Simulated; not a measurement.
`O[SiH](O)[O][GeH3]` + `CCN` → `CC[NH][GeH3]` + `O[SiH](O)O`  (ligand exchange at a Ge–O bond)

Calculated with an electronic-structure code (gas phase, PBE0-D4/def2-TZVP geometries, no zero-point term in ΔE). CCSD(T)/CBS is the MP2 limit (def2-TZVPP, def2-QZVPP) plus CCSD(T) − MP2 in def2-TZVPP, frozen cores. Functionals use def2-TZVPP. B3LYP here is the variant with VWN-RPA as its local correlation; programs differ in this. For Ge outer-core shells are correlated without core-valence functions, which leaves a few kJ/mol of doubt a bond. Scalar relativity is left out up to krypton. Each species was taken in one conformer, which may not be the lowest.

```tsv
level	ΔE (kJ/mol)	difference from CCSD(T)/CBS
PBE-D4	33.7	-1.8
r2SCAN-D4	38.2	2.7
PBE0-D4	35.4	-0.1
B3LYP-D4	40.0	4.5
ωB97X-V	39.7	4.2
ωB97M-V	38.3	2.8
B2PLYP	39.7	4.2
PBE	34.0	-1.5
r2SCAN	38.2	2.7
PBE0	35.5	0.0
B3LYP	40.5	5.0
HF/def2-TZVPP	50.5	15.0
MP2/def2-TZVPP	35.0	-0.5
SCS-MP2/def2-TZVPP	39.1	3.6
CCSD/def2-TZVPP	38.9	3.4
CCSD(T)/def2-TZVPP	37.5	2.0
HF/def2-QZVPP	51.8	16.3
MP2/def2-QZVPP	34.3	-1.2
SCS-MP2/def2-QZVPP	38.5	3.0
HF/CBS(def2)	52.0	16.5
MP2/CBS(def2)	32.9	-2.6
CCSD/CBS(def2)	36.8	1.3
CCSD(T)/CBS	35.5	0
```

Largest T1 diagnostic among the species: 0.012.

In def2-TZVPP, CCSD(T) changes the Hartree–Fock value by −12.9 kJ/mol (the triples alone add −1.3 kJ/mol) and MP2 changes it by −15.5 kJ/mol.

CCSD(T)/CBS has its own doubt, a few kJ/mol and more with outer-core shells, so smaller differences from it don't rank the levels.

Wall-clock times of runs on species here (8 to 13 atoms): PBE-D4/def2-TZVPP single point (4 runs), 1.2 to 5.5 s each on 2 threads; PBE0-D4/def2-TZVP vibrational analysis (3 runs), 47 to 90 s each on 2 threads, plus one NVIDIA H100 GPU for one of the runs. The processor was AMD EPYC 7R13 (where recorded). Some hosts and some GPUs were shared, and the program was a development build.
